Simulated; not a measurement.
Geometry optimisation, RKS PBE-D4/6-31G*.

The input (input.yaml):

```yaml
crystal:
  periodic: [false, false, false]
  atoms:
    - { symbol: B, position_ang: [0.037305, -0.157288, 0.111411] }
    - { symbol: O, position_ang: [0.084934, -0.699971, 1.394084] }
    - { symbol: H, position_ang: [-0.818438, -0.763622, 1.765161] }
    - { symbol: C, position_ang: [1.379081, -0.092141, -0.711872] }
    - { symbol: H, position_ang: [1.59627, -1.1052, -1.105636] }
    - { symbol: H, position_ang: [1.31732, 0.577727, -1.585888] }
    - { symbol: H, position_ang: [2.251115, 0.193714, -0.099811] }
    - { symbol: H, position_ang: [-1.040388, 0.127449, -0.370106] }
    - { symbol: P, position_ang: [-0.093144, 2.83697, 0.996844] }
    - { symbol: H, position_ang: [0.990073, 3.052135, 1.919057] }
    - { symbol: H, position_ang: [0.816601, 2.457871, -0.04774] }
    - { symbol: H, position_ang: [-0.233729, 1.490655, 1.442697] }
basis:
  gaussian: { orbitals: "6-31G*" }
hamiltonian:
  xc: pbe
  dispersion: d4
relax:
  f_tol: 0.03
  max_steps: 50
```

Run as:

```bash
$ dft run input.yaml --threads 1 --pin off --max-ram 2048MiB --backend cpu --events-out ev --progress --plain --runs-dir out
```

Q: Where does it end, and by what steps?

A: The run ended unconverged. The force dipped under the threshold on the way, but the program's further checks kept it going. After 49 steps the energy has fallen by 0.322 eV; H12 moved furthest, 2.24 Å.

| step | energy less start (eV) | largest force component (eV/Å) | accepted |
| --- | --- | --- | --- |
| 0 | 0.0000 | 0.637 | yes |
| 2 | -0.1655 | 0.515 | yes |
| 4 | -0.1877 | 0.156 | yes |
| 6 | -0.1969 | 0.360 | no |
| 8 | -0.2064 | 0.145 | yes |
| 10 | -0.2097 | 0.071 | yes |
| 12 | -0.2117 | 0.094 | yes |
| 14 | -0.2130 | 0.026 | yes |
| 16 | -0.2137 | 0.051 | yes |
| 18 | -0.2131 | 0.277 | no |
| 20 | -0.2143 | 0.004 | yes |
| 22 | -0.2144 | 0.262 | no |
| 24 | -0.2172 | 0.068 | yes |
| 26 | -0.2202 | 0.295 | yes |
| 28 | -0.2238 | 0.604 | yes |
| 30 | -0.2496 | 0.379 | yes |
| 32 | -0.2580 | 0.122 | yes |
| 34 | -0.2656 | 0.135 | yes |
| 36 | -0.2715 | 0.143 | yes |
| 38 | -0.2758 | 0.139 | yes |
| 40 | -0.2813 | 0.172 | yes |
| 42 | -0.2901 | 0.074 | yes |
| 44 | -0.2985 | 0.188 | yes |
| 46 | -0.3060 | 0.330 | yes |
| 48 | -0.3187 | 0.142 | yes |
| 49 | -0.3223 | 0.128 | yes |

```xyz
12
Properties=species:S:1:pos:R:3
B 0.318 -0.389 -0.330
O 0.498 -0.165 1.010
H -0.243 0.360 1.385
C 1.423 -1.174 -1.128
H 0.997 -2.082 -1.597
H 1.793 -0.557 -1.970
H 2.285 -1.471 -0.505
H -0.700 0.021 -0.870
P -0.323 2.850 1.930
H -0.866 4.083 2.423
H 0.186 3.442 0.729
H 0.918 3.002 2.630
```

Run time: 2.5 min on 1 thread of Arm Neoverse V1 (shared host), peak memory 0.14 GiB.
